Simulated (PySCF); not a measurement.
Precursor series Ti OH-NH2. Gas-phase values, no solvent. One relaxed conformer stands for each flexible species; it need not be the lowest. All members: neutral, multiplicity 1. Level: TPSSh-D3(BJ)/def2-TZVP // TPSS-D3(BJ)/def2-SVP (PySCF), beside PBE-D3(BJ)/def2-TZVP // TPSS-D3(BJ)/def2-SVP (PySCF) at the same geometries. 

| species | HOMO–LUMO gap, PBE (eV) | HOMO–LUMO gap, TPSSh-D3(BJ) (eV) |
|---|---|---|
| [Ti(OH)(NH2)3] | 3.64 | 4.70 |
| [Ti(OH)2(NH2)2] | 3.67 | withheld |
| [Ti(NH2)4] | 3.69 | 4.76 |
| [Ti(OH)3(NH2)] | 3.84 | 4.92 |
| [Ti(OH)4] | 5.08 | 6.26 |

Task: Fit y = a + b·x, y being the HOMO–LUMO gap at the first level, to the 4 complete rows by least squares, with x = the PBE value in eV. Give a, b and the rms residual, and predict the withheld value.

Result: Means of the 4 rows: x̄ = 4.0625, ȳ = 5.16 eV. Σ(x − x̄)² = 1.4021 and Σ(x − x̄)(y − ȳ) = 1.516, so b = 1.081 and a = ȳ − b·x̄ = 0.768 eV. The rms residual is 0.002 eV. At x = 3.67 the line gives 4.74 eV. The run for [Ti(OH)2(NH2)2] gave 4.73 eV, so the line agrees with it to about 0.01 eV, the rounding of the tabulated gaps.

Codes: PySCF.
